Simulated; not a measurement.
Consider the redistribution: `[F][In]([F])[F]` + `C[NH][GaH2]` → `C[NH][In]([F])[F]` + `[F][GaH2]`.

Calculated with an electronic-structure code (gas phase, PBE0-D4/def2-TZVP geometries, no zero-point term in ΔE). CCSD(T)/CBS is the MP2 limit (def2-TZVPP, def2-QZVPP) plus CCSD(T) − MP2 in def2-TZVPP, frozen cores. def2 core potentials past Kr. For Ga, In outer-core shells are correlated without core-valence functions, which leaves a few kJ/mol of doubt a bond. Scalar relativity is left out up to krypton. One conformer a species, not always the lowest.

| species | HF/CBS(def2) energy (Eh) |
| --- | --- |
| `[F][In]([F])[F]` | -487.75941 |
| `C[NH][GaH2]` | -2019.14363 |
| `C[NH][In]([F])[F]` | -482.93225 |
| `[F][GaH2]` | -2023.97803 |

Q: Work out ΔE.

A: ΔE = (-482.93225) + (-2023.97803) − (-487.75941) − (-2019.14363) = -0.00724 Eh = -0.20 eV. CCSD(T)/CBS gives -0.15 eV.

Largest T1 diagnostic among the species: 0.018.

From BLYP to BHLYP (50 % exact exchange), in def2-TZVPP and without D4, ΔE moves by −0.04 eV. Leaving LDA and LC-ωPBE aside and taking each functional with its dispersion term where it has one, the values, not all of them listed here, spread over 0.11 eV, from BHLYP-D4 to B97M-V.

Wall-clock times of runs on species here (4 to 9 atoms): LC-wPBE/def2-TZVPP single point (3 runs), 1.8 to 2.6 s each; PBE0-D4/def2-TZVP vibrational analysis (4 runs), 24 s to 2.3 min each. They ran on 2 to 4 threads of Arm Neoverse V1 or Arm Neoverse V2 (where recorded). Some hosts were shared with other jobs. The program was a development build.
